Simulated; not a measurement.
Values are calculated unless marked as measured or tabulated.
All-electron atom: U88+ in [He] 2s2 (the NIST ground configuration). Level of theory: scalar-relativistic Kohn-Sham, PBEsol, spin-polarised, spherical densities, finite nucleus; Fermi nuclear charge, rms radius 5.8571 fm (a radial shooting solver on a logarithmic mesh with Libxc functionals).

Normalised radial functions P(r) = r R(r), r in bohr:

```
   r/bohr * 2s (the largest magnitude, 4.36, reaches the edge; | marks zero)
0.0008699                             |      *
 0.001046                             |       *
 0.001257                             |        *
 0.001523                             |         *
 0.001831                             |          *
   0.0022                             |           *
 0.002645                             |            *
 0.003179                             |             *
 0.003852                             |              *
  0.00463                             |              *
 0.005566                             |              *
  0.00669                             |              *
 0.008042                             |             *
 0.009744                             |           *
  0.01171                             |        *
  0.01408                             |    *
  0.01692                            *|
   0.0205                      *      |
  0.02465                *            |
  0.02963          *                  |
  0.03561     *                       |
   0.0428  *                          |
  0.05186  *                          |
  0.06234     *                       |
  0.07494          *                  |
  0.09007                *            |
   0.1083                     *       |
   0.1312                         *   |
   0.1577                           * |
   0.1895                             *
```

2s: eigenvalue -32301 eV, 1 radial node at r = 0.0166 bohr, <r> = 0.0554 bohr, 90 % of the charge inside 0.0861 bohr.

Run time: the calculation behind this took 0.05 s (wall time) on one thread (processor not recorded).
